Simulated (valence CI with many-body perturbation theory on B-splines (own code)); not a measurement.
**Level structure of Og¹³⁺**

Computed by valence CI with perturbative core correlation (CI+MBPT): five valence electrons over a frozen Dirac-Fock core [Rn] 5f14, radial functions for each j: 7 s, 7 p, 8 d, 6 f, 4 g, 1 h, with the one-electron correlation potential Σ1, the two-electron term Σ2, the three-electron term Σ3, Breit, model QED; selected CI, second order for the rest, scaled by the run's own slope (own B-spline code, finite nucleus).

No measured levels were compared; by estimate terms of the open shell hold to 2 to 4 % of their energy, and close levels can change places. Among the levels kept, up to 1300 cm⁻¹ of a level comes from second order outside the variational space, and about a tenth of that is noise between levels of different J, which matters for small intervals. Excitations out of the core, of the other parity, are not computed and may begin above about 49.9 eV (a cautious bound); beyond it only levels of the ground parity were kept, without lifetimes. The start configuration was taken from a lighter ion of the sequence.

Levels 46 to 90 of 118, with energies above the lowest level, (6d3/2^4 6d5/2) J=5/2. "Leading %" is the weight of the configuration and term that name the level; weights of strongly mixed levels are sums over their largest components and can fall short. In the jj column 3d3/2^4 stands for four electrons in 3d with j = 3/2.

```csv
No.,Configuration,Term,J,E (eV),Leading %,Leading jj,Second component
46,6d⁵,²D,5/2,36.297,39,6d5/2^5 (93 %),23 % 6d⁵ ²F
47,6d⁴7s,⁶D,5/2,38.639,42,6d3/2^2 6d5/2^2 7s (85 %),16 % 6d⁴7s ²D
48,6d⁴7s,⁶D,9/2,38.953,36,6d3/2^2 6d5/2^2 7s (94 %),34 % 6d⁴7s ⁴H
49,6d⁴7s,⁶D,7/2,39.092,45,6d3/2^2 6d5/2^2 7s (85 %),18 % 6d⁴7s ⁴G
50,6d⁴7s,⁶D,1/2,39.109,39,6d3/2^2 6d5/2^2 7s (91 %),23 % 6d⁴7s ⁴P
51,6d⁴7s,⁴H,11/2,40.049,62,6d3/2^2 6d5/2^2 7s (98 %),30 % 6d⁴7s ⁴G
52,6d⁴7s,⁴F,3/2,40.133,24,6d3/2^2 6d5/2^2 7s (92 %),21 % 6d⁴7s ⁶D
53,6d⁴7s,⁴H,7/2,40.678,31,6d3/2^2 6d5/2^2 7s (97 %),18 % 6d⁴7s ⁴D
54,6d⁴7s,⁴H,13/2,40.818,52,6d3/2^2 6d5/2^2 7s (97 %),47 % 6d⁴7s ²I
55,6d⁴7s,⁴D,5/2,41.060,46,6d3/2^2 6d5/2^2 7s (96 %),36 % 6d⁴7s ⁴G
56,6d⁴7s,⁴D,3/2,41.104,62,6d3/2^2 6d5/2^2 7s (97 %),30 % 6d⁴7s ⁴P
57,6d⁴7s,⁴F,5/2,41.402,46,6d3/2^2 6d5/2^2 7s (95 %),26 % 6d⁴7s ⁴D
58,6d⁴7s,²H,9/2,41.473,34,6d3/2^2 6d5/2^2 7s (96 %),25 % 6d⁴7s ⁴G
59,6d⁴7p,⁴D°,1/2,41.607,37,6d3/2^4 7p1/2 (97 %),25 % 6d⁴7p ²P°
60,6d⁴7s,⁴D,1/2,41.849,68,6d3/2^2 6d5/2^2 7s (97 %),20 % 6d⁴7s ²P
61,6d⁴7s,²F,7/2,41.854,35,6d3/2^2 6d5/2^2 7s (95 %),27 % 6d⁴7s ⁴D
62,6d⁴7s,²G,9/2,42.051,48,6d3/2^2 6d5/2^2 7s (94 %),20 % 6d⁴7s ⁴G
63,6d⁴7s,²I,11/2,42.154,54,6d3/2^2 6d5/2^2 7s (98 %),37 % 6d⁴7s ²H
64,6d⁴7s,²G,7/2,42.690,69,6d3/2^2 6d5/2^2 7s (94 %),14 % 6d⁴7s ⁴G
65,6d⁴7s,²D,3/2,42.917,30,6d3/2^2 6d5/2^2 7s (88 %),29 % 6d⁴7s ²P
66,6d⁴7s,²F,5/2,42.936,43,6d3/2^2 6d5/2^2 7s (94 %),17 % 6d⁴7s ⁴P
67,6d⁴7s,⁴F,3/2,43.843,59,6d3/2^2 6d5/2^2 7s (95 %),22 % 6d⁴7s ²D
68,6d⁴7s,⁴F,9/2,43.876,64,6d3/2^2 6d5/2^2 7s (93 %),24 % 6d⁴7s ²G
69,6d⁴7s,⁴P,5/2,43.957,35,6d3/2^2 6d5/2^2 7s (94 %),20 % 6d⁴7s ²F
70,6d⁴7s,²F,7/2,45.539,39,6d3/2^2 6d5/2^2 7s (93 %),30 % 6d⁴7s ²G
71,6d⁴7s,²D,5/2,46.081,41,6d3/2^2 6d5/2^2 7s (88 %),22 % 6d⁴7s ⁴P
72,6d⁴7s,²D,3/2,46.838,40,6d3/2^2 6d5/2^2 7s (91 %),27 % 6d⁴7s ²P
73,6d⁴7s,⁶D,9/2,48.173,29,6d3/2 6d5/2^3 7s (88 %),22 % 6d⁴7s ²G
74,6d⁴7s,⁴P,1/2,48.303,47,6d3/2^2 6d5/2^2 7s (76 %),38 % 6d⁴7s ²S
75,6d⁴7s,⁴F,7/2,48.314,29,6d3/2 6d5/2^3 7s (88 %),23 % 6d⁴7s ⁶D
76,6d⁴7p,⁴P°,1/2,48.612,38,6d3/2^3 6d5/2 7p1/2 (98 %),19 % 6d⁴7p ⁶D°
77,6d⁴7s,⁴G,11/2,49.137,59,6d3/2 6d5/2^3 7s (98 %),32 % 6d⁴7s ⁴H
78,6d⁴7p,⁶F°,3/2,49.432,37,6d3/2^3 6d5/2 7p1/2 (97 %),34 % 6d⁴7p ⁴D°
79,6d⁴7s,²I,13/2,49.637,52,6d3/2 6d5/2^3 7s (97 %),47 % 6d⁴7s ⁴H
80,6d⁴7s,⁴P,3/2,49.722,28,6d3/2 6d5/2^3 7s (89 %),26 % 6d⁴7s ²D
81,6d⁴7s,⁴D,1/2,49.829,56,6d3/2 6d5/2^3 7s (94 %),20 % 6d⁴7s ²P
82,6d⁴7s,⁴D,5/2,49.903,29,6d3/2 6d5/2^3 7s (95 %),25 % 6d⁴7s ²F
83,6d⁴7s,⁴D,7/2,50.005,41,6d3/2 6d5/2^3 7s (97 %),23 % 6d⁴7s ²G
84,6d⁴7s,⁴P,5/2,50.834,35,6d3/2 6d5/2^3 7s (90 %),26 % 6d⁴7s ⁴F
85,6d⁴7s,²G,9/2,51.061,52,6d3/2 6d5/2^3 7s (95 %),18 % 6d⁴7s ²H
86,6d⁴7s,²H,11/2,51.108,56,6d3/2 6d5/2^3 7s (98 %),35 % 6d⁴7s ²I
87,6d⁴7s,⁴D,7/2,51.186,30,6d3/2 6d5/2^3 7s (96 %),24 % 6d⁴7s ²F
88,6d⁴7s,⁴F,3/2,51.392,38,6d3/2 6d5/2^3 7s (96 %),28 % 6d⁴7s ²P
89,6d⁴7s,²D,5/2,52.042,38,6d3/2 6d5/2^3 7s (95 %),32 % 6d⁴7s ²F
90,6d⁴7s,⁴P,3/2,52.862,62,6d3/2 6d5/2^3 7s (93 %),13 % 6d⁴7s ²P
```

Where two levels of one J and parity lie close, their mixing, g and order are uncertain.

Timing: the run behind this took 25 min on one thread of Intel Xeon at 2.3 GHz. The host was shared with other jobs, which can slow a run.
